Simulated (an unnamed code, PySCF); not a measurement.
C$_{2}$H$_{6}$, charge +1, doublet, geometry from GFN2-xTB (a state made from the parent by changing its charge; the spin is typed, not shown lowest), with bond 4-1 at 1.4 times its length. Base run: CASSCF(3,3)/6-31G (PySCF).

PySCF was given this input:
```python
from pyscf import gto, scf, mcscf
import numpy

mol = gto.M(
    atom='''
C    -0.718112    0.139193   -0.027591
C     0.718112   -0.139193    0.027591
H    -1.254864   -0.576704   -0.687777
H    -1.066055    1.577925   -0.392134
H    -1.236980   -0.168413    0.906546
H     0.966643   -1.166859    0.287979
H     1.254864    0.576704    0.687777
H     1.236980    0.168413   -0.906546
''',
    basis='6-31g',
    charge=1,
    spin=1,
    verbose=3,
)

mf = scf.ROHF(mol)
mf.kernel()
mc = mcscf.CASSCF(mf, 3, 3)
mc.fix_spin_(ss=0.75)
mc.kernel()
occ = numpy.linalg.eigvalsh(mc.fcisolver.make_rdm1(mc.ci, mc.ncas, mc.nelecas))[::-1]
ss = mc.fcisolver.spin_square(mc.ci, mc.ncas, mc.nelecas)[0]
print('natural occupations', occ.round(4), ' <S^2>', round(ss, 4))
```

Programs used: unnamed code, PySCF; a row that names a program was run with it.

Each row names what was changed in the base input (with any setting that the change needs).

```
change                                                ΔE vs base (kcal/mol)            natural occupations  <S^2> of the state
----------------------------------------------------  ---------------------  -----------------------------  ------------------
base                                                                  0.000                 1.93 1.00 0.07                0.75
active space = 7 electrons, 8 orbitals                                    ?                              ?                0.75
active space = 3 electrons, 4 orbitals                                    ?                              ?                0.75
active space = 3 electrons, 5 orbitals                                -2.20       1.93 1.00 0.06 0.00 0.00                0.75
correction = SC-NEVPT2                                               -112.6                 1.93 1.00 0.07                0.75
solver = newton                                                       0.000                 1.93 1.00 0.07                0.75
orbitals = fixed (CASCI)                                              13.75                 1.98 1.00 0.02                0.75
code = unnamed; correction = SC-NEVPT2, all electrons                 -112.6                              -                   -
state_average = 2 states                                               4.24                              -                   -
active space = 7 electrons, 6 orbitals                               -18.60  1.99 1.98 1.93 1.01 0.07 0.02                0.75
code = unnamed                                                         -8.62                              -                   -
```

### Question
Some entries are withheld; supply them.

### Answer

- active space = 7 electrons, 8 orbitals, ΔE vs base (kcal/mol): -30.60
- active space = 7 electrons, 8 orbitals, natural occupations: 1.98 1.98 1.93 1.00 0.06 0.02 0.02 0.01
- active space = 3 electrons, 4 orbitals, ΔE vs base (kcal/mol): -0.68
- active space = 3 electrons, 4 orbitals, natural occupations: 1.93 1.00 0.07 0.00

Active orbitals are taken around the Fermi level unless the row says otherwise; CASSCF can end in different local minima, and two programs can end on different orbitals. Here the unnamed code's CASSCF(3,3) ends 8.62 kcal/mol below PySCF's, so the base is not the lowest CASSCF(3,3) solution. State-averaged rows give the lowest state.

Open shells are given as the SCF converged; they aren't shown to be the lowest states, and a large step between rows can be another state.

The unnamed code warned in this series: other orbitals give a lower active-space energy.
